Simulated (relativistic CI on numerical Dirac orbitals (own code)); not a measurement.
**Cf⁹⁰⁺: sensitivity of the levels to the model**

Base calculation: Dirac-Coulomb-Breit CI, KLI orbitals optimised for each configuration, QED by a radiative potential, unscaled Slater integrals.

Configurations in the expansion (outside the closed core 1s2): 2s²2p⁴, 2s2p⁵, 2p⁶, 2s²2p³3s, 2s²2p³3p, 2s²2p³3d, 2p⁵3s, 2p⁵3p, 2p⁵3d, 2s2p⁴3s, 2s2p⁴3p, 2s2p⁴3d, 2s²2p³4s, 2s²2p³4p, 2s²2p³4d, 2s²2p³4f, 2s²2p²3s², 2s²2p²3s3p, 2s²2p³5s, 2s²2p²3s3d, 2s²2p³5p, 2s²2p²3p², 2s²2p³5d, 2s²2p³5f, 2s²2p³5g, 2s²2p²3p3d, 2s2p⁴4s, 2s2p³3s², 2s²2p²3d², 2s2p⁴4p, 2s2p⁴4d, 2s2p⁴4f, 2s2p³3s3p, 2s2p³3s3d, 2s2p³3p², 2s2p³3p3d. Levels of other configurations are missing.

Variants: (1) valence Slater integrals scaled by 0.9; (2) QED terms removed. Shifts of the energy above 2s²2p⁴ ³P2, in eV, for the lowest level and the first level of each name with at least 55 % of one term (blank where a level changes its place among those of its configuration and J or its character, or is not in the variant):

```
        Level     Base  Δ(1)   Δ(2)
   2s²2p⁴ ³P2      0.0   0.0    0.0
   2s²2p⁴ ¹S0     94.9  -7.2   +0.1
   2s²2p⁴ ³P1   5423.5  +1.8   +1.0
   2s²2p⁴ ¹D2   5439.0  -1.6   +1.0
   2s2p⁵ ³P°2   6074.6  +3.6  +47.8
   2s2p⁵ ¹P°1   6205.1  -8.4  +47.9
   2s²2p⁴ ³P0  10929.4  -1.1   +2.5
   2s2p⁵ ³P°0  11526.3  +3.9  +49.0
   2s2p⁵ ³P°1  11570.3  -2.1  +49.0
      2p⁶ ¹S0  12336.2  -1.9  +95.5
 2s²2p³3p ³P0  16787.8  -8.0   +8.4
2s²2p³3d ³P°0  16898.4  -1.7  +12.0
2s²2p³3s ³S°1  20369.9  +2.6   -4.0
2s²2p³3s ³D°3  20372.1  -0.2   -3.9
```

At this charge energies of transitions that change n are usually good to better than 1 %, and those within a shell (Δn = 0) to a few per cent.

Ionisation energy from the two ground configurations alone: base 29981.7 eV; QED terms removed 29993.7 eV. The NIST ASD value (theoretical) is 30000 eV.

LS names give the leading component of a level, which can be under half, so a name can repeat, a term be missing and a line seem to break the LS rules.

Run times: 3 timed runs behind this took 0.96 to 3.4 s of wall time each, on one thread (processor not recorded).
